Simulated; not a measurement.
The numbers below are computed, except where a source is named.
All-electron atom: Fl I in [Rn] 5f14 6d9 7s2 7p3 (a chosen configuration; the ground configuration is not known). Level of theory: Dirac Kohn-Sham, PBEsol, spin-unpolarised, spherical densities, point nucleus; open shells are shared between the two j in proportion to 2j + 1 (a radial shooting solver on a logarithmic mesh with Libxc functionals).

Radial electron density D(r) = 4 pi r^2 rho(r):

```
   r/bohr * D(r) (the largest magnitude, 234, reaches the edge; | marks zero)
0.0005166 |          *
0.0006111 |            *
0.0007172 |               *
0.0008416 |                 *
0.0009955 |                    *
 0.001168 |                       *
 0.001371 |                          *
 0.001609 |                              *
 0.001903 |                                  *
 0.002233 |                                     *
 0.002621 |                                         *
   0.0031 |                                            *
 0.003638 |                                               *
  0.00427 |                                                 *
 0.005051 |                                                 *
 0.005927 |                                                 *
 0.006956 |                                               *
 0.008162 |                                             *
 0.009656 |                                           *
  0.01133 |                                         *
   0.0133 |                                        *
  0.01573 |                                         *
  0.01846 |                                             *
  0.02166 |                                                 *
  0.02562 |                                                    *
  0.03007 |                                                      *
  0.03529 |                                                    *
  0.04141 |                                                *
  0.04899 |                                             *
  0.05749 |                                             *
  0.06746 |                                                 *
   0.0798 |                                                      *
  0.09365 |                                                      *
   0.1099 |                                                *
     0.13 |                                        *
   0.1526 |                                      *
    0.179 |                                         *
   0.2101 |                                           *
   0.2485 |                                     *
   0.2916 |                           *
   0.3422 |                   *
   0.4049 |                 *
   0.4751 |                  *
   0.5575 |                *
   0.6595 |            *
    0.774 |         *
   0.9083 |      *
    1.066 |    *
    1.261 |   *
     1.48 |  *
    1.736 | *
    2.054 |*
     2.41 |*
    2.829 |*
    3.346 *
    3.927 *
    4.608 *
    5.407 *
    6.397 *
    7.507 *
    8.809 *
    10.42 *
    12.23 *
```

D(r) has 5 maxima, at r = 0.00513, 0.0296, 0.0864, 0.205, 0.471 bohr, and minima at 0.0130, 0.0522, 0.149, 0.402 bohr, inside which lie 2.29, 10.49, 30.24, 63.76 electrons.

Time and hardware: the calculation behind this took 0.34 s of wall time on one thread (processor not recorded).
